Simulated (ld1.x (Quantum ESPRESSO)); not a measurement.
## BLYP RRKJ dataset for lead (Pb), scalar-relativistic all-electron reference.

Input for ld1.x (Quantum ESPRESSO) 7.5:

```
&input
   title='Pb', zed=82., rel=1, dft='BLYP', iswitch=3,
   config='[Xe] 4f14 5d10 6s1.5 6p2.5 6d-2',
   nld=3, rlderiv=2.90, eminld=-3.0, emaxld=5.0, deld=0.02
 /
 &inputp
   pseudotype=2, tm=.false., rho0=0.01, lloc=1,
   nlcc=.true., new_core_ps=.true., rcore=2.10,
   file_pseudopw='Pb.UPF', file_wfcaegen='ae.wfc', file_wfcncgen='nc.wfc', file_beta='beta', file_chi='chi'
 /
3
6S  1  0   1.50   0.00  2.00  2.00  0.0
6D  3  2  -2.00  -0.05  2.20  2.20  0.0
6P  2  1   2.50   0.00  2.65  2.65  0.0
 &test
   configts(1)='6s1.5 6p2.5'
 /
```

Command:

```bash
ld1.x < Pb.in > Pb.out
```

Resulting log (shortened: banner, matrices, multipoles, cross overlaps and the repeated all-electron block are left out):

```
[... start of the log left out ...]
     s(3D/3D) =  1.000000  <r> =   0.1599  <r2> =    0.0299  r(max) =   0.1311
     s(5S/5S) =  1.000000  <r> =   0.8529  <r2> =    0.8152  r(max) =   0.7932
     s(5P/5P) =  1.000000  <r> =   0.9766  <r2> =    1.0759  r(max) =   0.8766
     s(4D/4D) =  1.000000  <r> =   0.4310  <r2> =    0.2144  r(max) =   0.3890
     s(4F/4F) =  1.000000  <r> =   0.4539  <r2> =    0.2468  r(max) =   0.3476
     s(5D/5D) =  1.000000  <r> =   1.3029  <r2> =    1.9785  r(max) =   1.0707
     s(6S/6S) =  1.000000  <r> =   2.2914  <r2> =    5.9640  r(max) =   1.9509
     s(6P/6P) =  1.000000  <r> =   3.3117  <r2> =   12.8064  r(max) =   2.6007

     ------------------------ End of All-electron run ------------------------

     --------------------- Generating NC pseudopotential ---------------------

      Generating local pot.: lloc=1, matching radius rcloc =   2.6500

      Computing core charge for nlcc:

       r > 2.10 : true rho core
      Core charge pseudized with two Bessel functions
      Integrated core pseudo-charge :  11.28

      Wfc   6S  rcut= 2.000  Estimated cut-off energy=       11.22 Ry
      Using 4 Bessel functions for this wfc, rho(0) = 0.010
      This function has    0 nodes for 0 < r <    2.000
     Message from routine compute phi:
     negative determinant

      ld=   2.055683 f2ae  0.170328 faenor  0.247069
           2        1282        1281   98.818096677748585

 %%%%%%%%%%%%%%%%%%%%%%%%%%%%%%%%%%%%%%%%%%%%%%%%%%%%%%%%%%%%%%%%%%%%%%%%%%%%%%
     Error in routine compute_chi (1):
     n is too large
 %%%%%%%%%%%%%%%%%%%%%%%%%%%%%%%%%%%%%%%%%%%%%%%%%%%%%%%%%%%%%%%%%%%%%%%%%%%%%%

     stopping ...
```

The run stopped because the Bessel-function wave could not be built (negative determinant in compute_phi), and the routine for χ then failed on it.

The run took about 0.12 s on one core of a shared server CPU.
